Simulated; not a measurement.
CH$_{3}$BFNOS (`OC1(S)NB1F`). Total charge 0; spin multiplicity 1.

Z-matrix (Å, degrees):
```
C
S 1 1.818
N 1 1.446 2 118.9
O 1 1.396 2 108.4 3 130.3
B 1 1.544 2 126.4 3 -64.3
H 2 1.342 1 96.7 3 75.7
H 3 1.007 1 132.8 2 63.3
H 4 0.962 1 107.9 2 57.4
F 5 1.311 1 156.3 2 -77.6
```

Problem. What are the harmonic wavenumbers in cm⁻¹ at PBE0-D4/def2-TZVP (finite differences of forces, unscaled)? (An estimate is asked.)

Solution. The program gave: 117, 136, 237, 290, 341, 371, 462, 536, 560, 611, 776, 913, 927, 1026, 1113, 1283, 1300, 1726, 2717, 3629, 3848.

Problem. Is this a minimum?

Solution. Yes, all 21 modes are real.

Problem. Give the ideal-gas thermochemistry at 298.15 K and 1 bar (rigid rotor, harmonic oscillator; point group C1, symmetry number 1).

Solution. Zero-point energy 137.1 kJ/mol; H(298) − E = 157.7 kJ/mol; entropy 343.0 J/(mol·K), of which translation 167.1, rotation 114.9, vibration 61.0; G(298) − E = 55.4 kJ/mol.

Problem. And at 400, 500, 600, 800 and 1000 K?

Solution. 
```
T (K)  H − E (kJ/mol)  S (J/mol/K)  G − E (kJ/mol)
  400           169.6        377.1            18.7
  500           182.8        406.6           -20.5
  600           197.2        432.9           -62.5
  800           228.5        477.7          -153.7
 1000           262.1        515.1          -253.1
```

Wall times of runs on this molecule (9 atoms): PBE0-D4/def2-TZVP relaxation, 53 s; PBE0-D4/def2-TZVP vibrational analysis, 3 min. They ran on 4 threads of virtual AMD Turin. The hosts were shared, so the times are rough. The program was a development build.
